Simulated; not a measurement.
Two isomers of CH6BBrSi: A = `C[SiH2]BBr`, B = `[SiH3]BCBr`.

Isolated molecules relaxed with PBE0-D4/def2-TZVP; ΔE leaves out vibrations. CCSD(T)/CBS is the MP2 limit (def2-TZVPP, def2-QZVPP) plus CCSD(T) − MP2 in def2-TZVPP, frozen cores. Functionals use def2-TZVPP. B3LYP here is the variant with VWN-RPA as its local correlation; programs differ in this. For Br outer-core shells are correlated without core-valence functions, which leaves a few kJ/mol of doubt a bond. Scalar relativity is left out up to krypton. Each species was taken in one conformer, which may not be the lowest. Close contacts that the SMILES don't draw, and that count in the energies: Br···B 2.29 Å in `[SiH3]BCBr`.

Q: Which is lower in electronic energy at CCSD(T)/CBS, and by how much? (Best estimate.)

A: Computed: A, by 29.0 kcal/mol.

Q: Give E(B) − E(A) in kcal/mol with r2SCAN-D4, PBE0-D4, ωB97M-V, B3LYP-D4, B2PLYP, PBE-D4, CCSD/def2-TZVPP. (Estimate.)

A: the program gave: r2SCAN-D4 28.9, PBE0-D4 28.0, ωB97M-V 28.6, B3LYP-D4 28.8, B2PLYP 29.2, PBE-D4 26.8, CCSD/def2-TZVPP 29.3. None reverses the order clearly.

Largest T1 diagnostic: 0.011.

From PBE to PBE0 (25 % exact exchange), in def2-TZVPP and without D4, E(B) − E(A) moves by +1.1 kcal/mol. In def2-TZVPP, CCSD(T) changes the Hartree–Fock value by −4.6 kcal/mol (the triples alone add −0.9 kcal/mol) and MP2 changes it by −4.5 kcal/mol.

Wall times of runs on species here (10 atoms): PBE-D4/def2-TZVPP single point (2 runs), 2 to 2.6 s each; B3LYP-D4/def2-TZVPP single point (2 runs), 3.6 to 4.9 s each; MP2/def2-QZVPP single point (2 runs), 16 to 22 s each; PBE0-D4/def2-TZVP vibrational analysis, 2.1 min. They ran on 4 threads of Arm Neoverse V2 or Intel Xeon at 2.6 GHz (where recorded). Some hosts were shared, so the times are rough. The program was a development build.
